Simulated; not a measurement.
The numbers below are computed, except where a source is named.
Q: Isoelectronic series with 12 electrons, all held in the configuration [Ne] 3s2, which need not be the ground one along the series. Level of theory: scalar-relativistic Kohn-Sham, LDA (Slater exchange, Perdew-Wang correlation), spin-polarised, spherical densities, finite nucleus; Fermi nuclear charge, rms radius of each element as measured or else 0.836 A^(1/3) + 0.57 fm (a radial shooting solver on a logarithmic mesh with Libxc functionals). Total energies (hartree) and orbital eigenvalues (eV):

ion,E (hartree),3s,2p,2s
Mg,-199.45615,-4.7819,-46.7260,-79.2969
Ca8+,-656.49094,-178.8126,-498.1346,-575.1713
Ni16+,-1390.88218,-554.1743,-1393.955,-1524.633
Kr24+,-2409.60160,-1132.166,-2735.494,-2937.996
Ru32+,-3722.95714,-1919.791,-4530.496,-4837.257
Te40+,-5344.91463,-2927.316,-6789.748,-7253.749
Nd48+,-7293.8881,-4168.737,-9526.883,-10230.14
Er56+,-9593.8340,-5662.723,-12758.46,-13823.75
Po72+,-15382.7459,-9516.952,-20786.80,-23201.38
U80+,-18968.6449,-11956.57,-25633.09,-29238.08
Fm88+,-23112.9845,-14818.67,-31073.33,-36437.41
Hs96+,-27925.3894,-18196.54,-37142.29,-45112.53
Lv104+,-33566.2073,-22227.79,-43879.49,-55739.15

Estimate the row of Os64+.

A: E (hartree) -12276.2687; 3s -7434.257; 2p -16504.12; 2s -18112.18.

Run times: 14 timed runs behind this took 0.12 to 0.19 s of wall time each (median 0.16 s), on one thread (processor not recorded).
